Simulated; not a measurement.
Polarisabilities and homonuclear dispersion coefficients (atomic units). Level of theory: scalar-relativistic Kohn-Sham, LB94 model potential, spin-unpolarised, spherical densities, finite nucleus; Fermi nuclear charge, rms radius of each element as measured or else 0.836 A^(1/3) + 0.57 fm (a radial shooting solver on a logarithmic mesh with Libxc functionals). Response by self-consistent Sternheimer equations with the Hartree and adiabatic LDA kernel, the relativistic mass of each level held fixed and spin-orbit coupling left out. For heavy and open-shell atoms this level of theory can miss by tens of per cent. "Uncoupled" leaves out the induced potential. Quadrupole and octupole values are given only where no p, d or f shell is open.

species,configuration,alpha1 (bohr^3),"alpha1, uncoupled",alpha2 (bohr^5),alpha3 (bohr^7),C6,C8,recommended alpha1
Rf,[Rn] 5f14 6d2 7s2,68.84,132.1,-,-,822.9,-,112 +/- 10
Rf+,[Rn] 5f14 6d1 7s2,36.46,64.66,-,-,363.1,-,-
Rf2+,[Rn] 5f14 7s2,23.86,41.10,393.7,1511,198.4,7448,-
Rf3+,[Rn] 5f14 7s1,12.71,21.31,427.8,471.7,80.85,1981,-
Rf4+,[Rn] 5f14,4.463,9.230,7.189,42.77,28.55,261.1,-
Rf5+,[Rn] 5f13,3.732,7.382,-,-,22.46,-,-
Rf6+,[Rn] 5f12,3.196,6.103,-,-,18.07,-,-

Recommended values: Schwerdtfeger and Nagle, table of static dipole polarisabilities (2023 update), measured or computed.

Beside tabulated values, note that spin-unpolarised runs miss the spin-polarisation part of the exchange energy of open shells.

Run times: 7 timed runs behind this took 1 to 1.4 s of wall time each (median 1.1 s), on one thread (processor not recorded).
